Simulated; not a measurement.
Values are calculated unless marked as measured or tabulated.
Ac XI, configuration [Kr] 4d10 4f14 5s2 5p5 5d10 6s1 7s1 (not the ground configuration).

Code: a radial shooting solver on a logarithmic mesh with Libxc functionals. Model: scalar-relativistic Kohn-Sham, LDA (Slater exchange, Perdew-Wang correlation), spin-polarised, spherical densities, point nucleus; open shells are filled with parallel spins first (spin-orbit coupling, left out, can overturn this in heavy ions).

Energy parts (eV):
total: -698214.11
kinetic: 811174.87
electron-nucleus: -1747814.74
Hartree: 250027.86
exchange-correlation: -11602.10

Orbitals (lengths in bohr, moments of r in powers of bohr; <r^-3> diverges for s and p1/2; r(max) is where P^2 peaks):
orbital  occ.  eigenvalue (eV)    r(max)       <r^4>  <r^-3>      <r>
1s up       1        -107198.4  0.008610   2.330e-07       -  0.01432
1s down     1        -107198.1  0.008610   2.330e-07       -  0.01432
2s up       1        -19914.23   0.05079  0.00003243       -  0.06019
2s down     1        -19914.00   0.05079  0.00003243       -  0.06019
2p up       3        -16746.13   0.04304  0.00002866   41310  0.05563
2p down     3        -16745.86   0.04304  0.00002866   41310  0.05563
3s up       1        -5078.176    0.1435    0.001149       -   0.1553
3s down     1        -5077.934    0.1435    0.001149       -   0.1553
3p up       3        -4191.448    0.1455    0.001341    9890   0.1588
3p down     3        -4191.192    0.1455    0.001341    9890   0.1588
3d up       5        -3383.614    0.1187    0.001031    1131   0.1442
3d down     5        -3383.368    0.1187    0.001031    1131   0.1442
4s up       1        -1372.635    0.3203     0.02370       -   0.3377
4s down     1        -1372.254    0.3203     0.02369       -   0.3377
4p up       3        -1082.505    0.3409     0.03252    2557   0.3625
4p down     3        -1082.093    0.3409     0.03248    2557   0.3624
4d up       5        -777.7555    0.3445     0.04139   264.5   0.3771
4d down     5        -777.2991    0.3445     0.04132   264.7   0.3770
4f up       7        -449.7111    0.3013     0.05079   57.98   0.3776
4f down     7        -449.2222    0.3012     0.05059   58.04   0.3773
5s up       1        -407.4857    0.6705      0.4363       -   0.7073
5s down     1        -406.1399    0.6703      0.4354       -   0.7070
5p up       3        -318.0178    0.7430      0.6984   598.2   0.7917
5p down     2        -316.5988    0.7428      0.6962   598.9   0.7912
5d up       5        -219.8772    0.8421       1.338   51.52   0.9200
5d down     5        -218.3564    0.8416       1.328   51.65   0.9187
6s up       1        -164.9846     1.362       6.615       -    1.412
6s down     0        -162.9556     1.360       6.551       -    1.409
6p up       0        -136.6879     1.544       10.94   159.3    1.599
6p down     0        -134.4929     1.541       10.83   160.7    1.595
6d up       0        -104.1731     1.851       22.37   14.00    1.907
6d down     0        -101.8190     1.844       22.33   14.08    1.904
7s up       1         -90.5794     2.483       57.05       -    2.441
7s down     0         -88.2733     2.486       58.67       -    2.457

The highest occupied level is 7s up at -90.579 eV. The configuration is held as typed, so some empty levels lie below it. Spin moment in Bohr magnetons: 3.

The run behind this took 0.43 s (wall time) on one thread (processor not recorded).
